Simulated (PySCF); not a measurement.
**How the electrostatic solvation energy scales with the dielectric constant**

System: BrClFGa (SMILES [F][Ga]([Cl])[Br]), singlet, at a GFN2-xTB geometry (such geometries of metal compounds can be far from the true shape). Level: PBE0/6-31G (PySCF). Sums are taken with unrounded values, so a last digit can differ.

IEF-PCM at a fixed geometry gives E(solvent) - E(gas) = -7.80 kcal/mol in 2-propanol (ε = 19.264). Other solvents: tetrahydrofuran (ε = 7.4257), n-hexane (ε = 1.8819).

Estimate the other solvents by scaling with f(ε) = (ε - 1)/(2ε + 1) (Onsager, for a dipole).

f = 0.4621 for 2-propanol; each estimate is -7.80 × f(ε)/0.4621.
| solvent | f(ε) | estimate (kcal/mol) | IEF-PCM run (kcal/mol) |
|---|---|---|---|
| tetrahydrofuran | 0.4054 | -6.84 | -6.73 |
| n-hexane | 0.1851 | -3.13 | -2.88 |
The scaling leaves out higher multipoles, the cavity's shape and the solute's polarisation. Cavity and dispersion terms are in neither column.
